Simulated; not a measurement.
Reactions of C2H4AlClSi (`C#C[SiH2][AlH][Cl]`).

Gas-phase electronic energies from the program, PBE0-D4/def2-TZVP geometries. CBS: MP2 limit from def2 TZ/QZ plus the TZ coupled-cluster correction, frozen cores. This one scheme is used for every species. DFT in def2-TZVPP. Each species was taken in one conformer, which may not be the lowest.

```csv
reaction,ωB97M-V (kcal/mol),B2PLYP (kcal/mol),ωB97X-V (kcal/mol),r2SCAN-D4 (kcal/mol),CCSD(T)/CBS(def2) (kcal/mol)
`C#C[SiH2][AlH][Cl]` + `COC(=O)O` → `C#COC(=O)OC` + `[SiH3][AlH][Cl]`,37.0,37.1,35.8,36.4,38.9
`C#C[SiH2][AlH][Cl]` + H₂O → `O[SiH2][AlH][Cl]` + acetylene,-9.7,-9.4,-9.7,-8.7,-8.3
`C#C[SiH2][AlH][Cl]` + PH₃ → `P[SiH2][AlH][Cl]` + acetylene,3.0,3.9,3.0,2.2,2.4
`C#C[SiH2][AlH][Cl]` + `[SiH3]S` → `C#C[SiH2]S[SiH3]` + `[AlH2][Cl]`,-15.4,-13.5,-13.8,-13.6,-14.5
```

Largest T1 diagnostic: 0.014, for `C#COC(=O)OC`.

Wall-clock times of runs on species here: PBE0-D4/def2-TZVP vibrational analysis (11 runs), 0.8 s to 2.4 min each. They ran on 2 to 4 threads of various AMD EPYC, Arm Neoverse and Intel Xeon processors (where recorded). Some shared hosts; development build.
